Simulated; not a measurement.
Ionisation of the nobelium ion No31+, [Xe] 4f14 5d3, to [Xe] 4f14 5d2 as the strength of local exchange is varied. All-electron calculation, scalar-relativistic Kohn-Sham, Slater X-alpha exchange (alpha = 2/3 is LDA exchange), no correlation, spin-unpolarised, spherical densities, point nucleus. Program: a radial shooting solver on a logarithmic mesh with Libxc functionals.

alpha  E(No31+) (hartree)  exchange (hartree)  IE (eV)  -e of the level emptied (eV)  <r> of it (bohr)
0.561         -36072.0469           -425.7711   950.05                   932.30 (5d)            0.6223
0.667         -36153.4640           -507.2097   958.40                   940.65 (5d)            0.6192
0.841         -36287.4578           -641.5748   972.19                   954.45 (5d)            0.6143
1.019         -36424.9783           -779.9074   986.41                   968.69 (5d)            0.6093
1.026         -36430.3957           -785.3656   986.97                   969.26 (5d)            0.6091

NIST Atomic Spectra Database: 969 +/- 4 eV (theoretical). The Delta-SCF value meets it near alpha = 0.80. Spin polarisation and multiplet splitting are left out, so open shells lie too high by an amount that depends on their filling. Spin-orbit splitting is averaged out at the scalar-relativistic level.

Beside tabulated values, note that spin-unpolarised runs miss the spin-polarisation part of the exchange energy of open shells, and scalar-relativistic runs lack spin-orbit coupling.

Cost: 10 timed runs behind this needed 0.11 to 0.12 s of wall time each (median 0.12 s), on one thread (processor not recorded).
